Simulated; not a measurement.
Reactions of `FCSC[SiH3]`.

Program: an electronic-structure code. Geometries: PBE0-D4/def2-TZVP. ΔE: electronic, gas phase. CCSD(T)/CBS adds triple-zeta CCSD(T) − MP2 to the extrapolated MP2 energy (def2 sets, frozen cores). This one scheme is used for every species. For Se outer-core shells are correlated without core-valence functions, which leaves a few kJ/mol of doubt a bond. Scalar relativity is left out up to krypton. One conformer a species, not always the lowest. Close contacts that the SMILES don't draw, and that count in the energies: Al···F 1.96 Å in `FC[S][AlH][F]`.

| reaction | CCSD(T)/CBS(def2) (eV) |
| --- | --- |
| `FCSC[SiH3]` + `FBN[SiH3]` → `FBN([SiH3])[SiH3]` + `CSCF` | -0.55 |
| `FCSC[SiH3]` + `OCS` → `[SiH3]OCS` + `CSCF` | -0.97 |
| `FCSC[SiH3]` + `OBF` → `FBOC[SiH3]` + `FCS` | 0.68 |
| `FCSC[SiH3]` + `[F][AlH][SH]` → `FC[S][AlH][F]` + `[SiH3]CS` | -0.02 |
| `FCSC[SiH3]` + `[SiH3][SeH]` → `FC[Se][SiH3]` + `[SiH3]CS` | 0.12 |
| `FCSC[SiH3]` + `NC(O)O` → `NC(O)O[SiH3]` + `CSCF` | -0.92 |
| `FCSC[SiH3]` + `[SiH3]C#CS` → `[SiH3]C#CS[SiH3]` + `CSCF` | ? |
| `FCSC[SiH3]` + `OCF` → `FCO[SiH3]` + `CSCF` | -0.90 |
| `FCSC[SiH3]` + `BN(B)CC` → `BN([SiH3])CC` + `BCSCF` | ? |
| `FCSC[SiH3]` + `C#CO` → `C#COC[SiH3]` + `FCS` | ? |

**Question.** Fill in the missing values. (An estimate is asked.)

**Answer.** Computed: `FCSC[SiH3]` + `[SiH3]C#CS` → `[SiH3]C#CS[SiH3]` + `CSCF`: -0.70 eV; `FCSC[SiH3]` + `BN(B)CC` → `BN([SiH3])CC` + `BCSCF`: +0.58 eV; `FCSC[SiH3]` + `C#CO` → `C#COC[SiH3]` + `FCS`: +0.58 eV.

Largest T1 diagnostic: 0.013, for `[SiH3]C#CS`.

Wall-clock times of runs on species here (5 to 15 atoms): PBE0-D4/def2-TZVP relaxation (25 runs), 3.5 to 71 s each; PBE0-D4/def2-TZVP vibrational analysis (19 runs), 10 s to 7.2 min each. They ran on 2 to 4 threads of various AMD EPYC, Arm Neoverse and Intel Xeon processors (where recorded). Some hosts were shared, and the program was a development build.
